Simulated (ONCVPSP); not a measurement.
# praseodymium (Pr) ONCV: all-electron and pseudo phase curves

* Element: praseodymium
* Generator: ONCVPSP 4.0.1
* Type: optimised norm-conserving Vanderbilt (ONCV)
* Functional: PBE
* Relativity: scalar-relativistic
* Frozen core: [Kr] 4d10
* Valence charge: 13
* Reference configuration: 4f3 5s2 5p6 6s2
* Partial waves: 5s+6s: rc 2.60 bohr, ncon 3, nbas 7, qcut 5.4 1/bohr, 2 projectors; 5p: rc 2.10 bohr, ncon 3, nbas 6, qcut 6.6 1/bohr, 1 projector; d scattering state at 0.18 Ha: rc 2.75 bohr, ncon 4, nbas 7, qcut 3.7 1/bohr, 2 projectors, debl 4 Ha; 4f: rc 1.55 bohr, ncon 4, nbas 9, qcut 9.2 1/bohr, local
* Local potential: the f channel
* Core correction: polynomial model core, fcfact 0.55

In the d channel the program set the typed energies aside and used 0.050, 4.050 Ha.

The phase is arctan(r·R′/R) of the radial function R(r), unwrapped; energies in Ha, scanned from -3 to 5 Ha. A pole is an energy at which the radial function vanishes at the test radius. The pseudo phase is shifted by a multiple of π to meet the all-electron one at the reference energy, and phase errors are pseudo minus all-electron; the curves can meet again beyond the range given. Levels narrower than the energy grid can be missing from the lists of poles. Where the grid stepped over a known ghost or core level, its pole and its step of π were put in at the level’s energy.

```json
{"channel": "s", "radius (bohr)": "2.63", "reference energy (Ha)": "-0.13", "poles, all-electron": "-1.31, 2.39", "poles, pseudo": "-1.31, 2.31", "unbroken range about the reference energy with phases within 0.05 rad": "below 3.3", "phase error 1 Ha above the reference energy (rad)": "-0.002"}
{"channel": "p", "radius (bohr)": "2.13", "reference energy (Ha)": "-0.79", "poles, all-electron": "0.04", "poles, pseudo": "-1.13, 0.05", "unbroken range about the reference energy with phases within 0.05 rad": "-1.1 to 1.7", "phase error 1 Ha above the reference energy (rad)": "+0.003"}
{"channel": "d", "radius (bohr)": "2.79", "reference energy (Ha)": "0.05", "poles, all-electron": "0.51, 3.79", "poles, pseudo": "0.51, 3.79", "unbroken range about the reference energy with phases within 0.05 rad": "the whole range", "phase error 1 Ha above the reference energy (rad)": "+0.000"}
{"channel": "f", "radius (bohr)": "1.57", "reference energy (Ha)": "-0.05", "poles, all-electron": "0.48", "poles, pseudo": "0.62", "unbroken range about the reference energy with phases within 0.05 rad": "-0.3 to 0.5", "phase error 1 Ha above the reference energy (rad)": "+0.104"}
```

Note: ghosts flagged at negative energy: s at -174.9 eV, p at -30.9 eV; GHOST(+) flagged for d at 198.0 eV. A true bound ghost makes a file unfit for plane-wave use.

Phases in the f channel:

| E (Ha) | all-electron | pseudo |
| --- | --- | --- |
| -2.98 | 1.236 | 1.274 |
| -2.54 | 1.198 | 1.244 |
| -2.10 | 1.145 | 1.202 |
| -1.66 | 1.061 | 1.137 |
| -1.22 | 0.908 | 1.014 |
| -0.78 | 0.528 | 0.690 |
| -0.34 | -0.525 | -0.453 |
| 0.10 | -1.311 | -1.304 |
| 0.54 | -1.597 | -1.545 |
| 0.98 | -1.764 | -1.656 |
| 1.42 | -1.919 | -1.728 |
| 1.86 | -2.121 | -1.788 |
| 2.30 | -2.469 | -1.845 |
| 2.74 | -3.093 | -1.908 |
| 3.18 | -3.753 | -1.984 |
| 3.62 | -4.127 | -2.085 |
| 4.06 | -4.321 | -2.230 |
| 4.50 | -4.435 | -2.454 |
| 4.94 | -4.511 | -2.807 |

The ONCVPSP run behind this needed 3.4 s of wall time on one thread (processor not recorded).
